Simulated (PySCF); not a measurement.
**Field gradients at the hydrogen positions**

Species: C₅H₁₂F₂Si.
Z-matrix (Å and degrees, GFN2-xTB geometry), rows numbered from 1:
```
C 
C   1  1.5260
C   2  1.5284  1  109.95
Si  2  1.9086  1  110.09  3   124.24
C   4  1.9093  2  109.48  1   178.52
C   5  1.5026  4  109.78  2  -169.38
F   6  1.3594  5  111.23  4   -54.90
F   6  1.3610  5  111.85  4  -172.49
H   1  1.0870  2  110.83  3   177.25
H   1  1.0891  2  110.77  3    56.93
H   1  1.0874  2  110.52  3   -62.87
H   2  1.0961  1  107.48  3  -116.91
H   3  1.0879  2  110.64  1    62.47
H   3  1.0894  2  110.44  1   -57.04
H   3  1.0873  2  111.12  1  -176.96
H   4  1.4643  2  110.73  1   -61.41
H   4  1.4706  2  109.52  1    60.35
H   5  1.0899  4  110.94  2    71.55
H   5  1.0887  4  112.45  2   -49.11
H   6  1.0997  5  113.58  4    66.06
```

Level: PBE0/pcSseg-1 (PySCF, non-relativistic); Q(2H) = 0.00286 b; rigid geometry, the same for H and D, with no vibrational averaging.

Task: Rank these positions by the coupling χzz of a deuteron there, largest first.
A. H17 (Si–H hydrogen)
B. H12 (methine hydrogen)
C. H14 (methyl hydrogen)
D. H20 (methine hydrogen)

Result: C (210 kHz), B (202 kHz), D (181 kHz), A (106 kHz).

Task: What are Vzz, η and χzz (234.96 MHz × Q × Vzz) at all hydrogens?

Result: 
| atom | bonded to | bond length (Å) | Vzz (au) | η | χzz (kHz) |
| --- | --- | --- | --- | --- | --- |
| H9 | C1 | 1.087 | 0.3161 | 0.02 | 212 |
| H10 | C1 | 1.089 | 0.3131 | 0.02 | 210 |
| H11 | C1 | 1.087 | 0.3143 | 0.02 | 211 |
| H12 | C2 | 1.096 | 0.3008 | 0.02 | 202 |
| H13 | C3 | 1.088 | 0.3137 | 0.02 | 211 |
| H14 | C3 | 1.089 | 0.3122 | 0.02 | 210 |
| H15 | C3 | 1.087 | 0.3165 | 0.02 | 213 |
| H16 | Si4 | 1.464 | 0.1624 | 0.01 | 109 |
| H17 | Si4 | 1.471 | 0.1575 | 0.03 | 106 |
| H18 | C5 | 1.090 | 0.3112 | 0.04 | 209 |
| H19 | C5 | 1.089 | 0.3144 | 0.05 | 211 |
| H20 | C6 | 1.100 | 0.2697 | 0.03 | 181 |

Task: Average by the element that carries the hydrogen.

Result: on C: 207 kHz over 10 positions, mean bond length 1.090 Å; on Si: 107 kHz over 2 positions, mean bond length 1.467 Å.

Task: How does χzz go with the bond length over the 10 C–H bonds?

Result: A straight-line fit has a slope of -21.2 kHz for each 0.01 Å, with a correlation coefficient of -0.94, over lengths from 1.087 to 1.100 Å. The longer bonds have the smaller couplings here.

Isolated species at its GFN2-xTB geometry (one conformer only). GFN2-xTB bond lengths can be off by several hundredths of an ångström, more for odd bonds, and the gradients follow them. The small basis limits the accuracy of the gradients.

The PBE0/pcSseg-1 NMR shielding run behind this (20 atoms in its input) took 39 s of wall time on one thread of Arm Neoverse V1, with a peak memory of 0.93 GiB. The host was shared with other jobs, which can slow a run.
